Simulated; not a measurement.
Initial-state core-level shifts of neutral francium when its valence configuration changes from [Rn] 7s1. Calculated with a radial shooting solver on a logarithmic mesh with Libxc functionals: Dirac Kohn-Sham, PBEsol, spin-unpolarised, spherical densities, finite nucleus; open shells fill j = l - 1/2 first; Fermi nuclear charge, rms radius 5.6951 fm. Shifts are changes of the shell-averaged eigenvalues in eV (positive: less bound); the change of the density at the nucleus, which sets a Mossbauer isomer shift, is in e/bohr^3, on a base of 4.081e+06.

| valence | 2s | 3s | 3p | 4s | density at nucleus |
|---|---|---|---|---|---|
| 7p1 | -1.239 | -1.241 | -1.241 | -1.241 | -48.7 |
| 6d0.5 7s0.5 | -0.269 | -0.269 | -0.269 | -0.269 | -25.8 |
| 5f1 | -3.555 | -3.555 | -3.555 | -3.554 | -49.3 |
| 5f0.5 6d0.5 | -1.785 | -1.785 | -1.785 | -1.785 | -52.1 |
| 6d1 | -0.551 | -0.552 | -0.552 | -0.551 | -52.2 |
| 5f0.5 7p0.5 | -2.502 | -2.504 | -2.503 | -2.503 | -48.9 |

Timing: 7 timed runs behind this took 0.2 to 0.44 s of wall time each (median 0.22 s), on one thread (processor not recorded).
